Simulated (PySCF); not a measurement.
# How methods differ on the ionisation energy of Th⁵⁰⁺

Th⁵⁰⁺ [Kr] 4d4 (5D) → Th⁵¹⁺ [Kr] 4d3 (4F), as a difference of total energies. All numbers are calculated (PySCF 2.14, the spin-free X2C one-electron Hamiltonian (Gaussian nucleus), in an uncontracted even-tempered set (18 s from 6.6 bohr⁻², ratio 2.5; 14 p from 8.6 bohr⁻², ratio 2.5; 8 d from 8.6 bohr⁻², ratio 2.5; 4 f from 37 bohr⁻², ratio 2.7; 3 g from 55 bohr⁻², ratio 2.7)). Correlated levels: outer shells: [Ar] 3d10 frozen; virtual orbitals above 40 to 60 times the deepest correlated orbital energy dropped. The calculations carry no spin-orbit coupling.

```tsv
method	ionisation energy (eV)
UHF	2839.0
LDA	2840.2
PBE	2840.0
PBE0	2840.3
r2SCAN	2840.1
MP2 (outer shells)	2839.1
SCS-MP2 (outer shells)	2838.9
```

Spin-orbit coupling is strong in these open shells (close to jj coupling). The scalar numbers leave it out and a first-order estimate fails, so it can dominate the gap to the real levels.

Breit and QED terms and the two-electron picture change are absent.

For comparison: 2864 ± 4 eV (theoretical estimate listed by NIST; NIST Atomic Spectra Database, ionization energies).
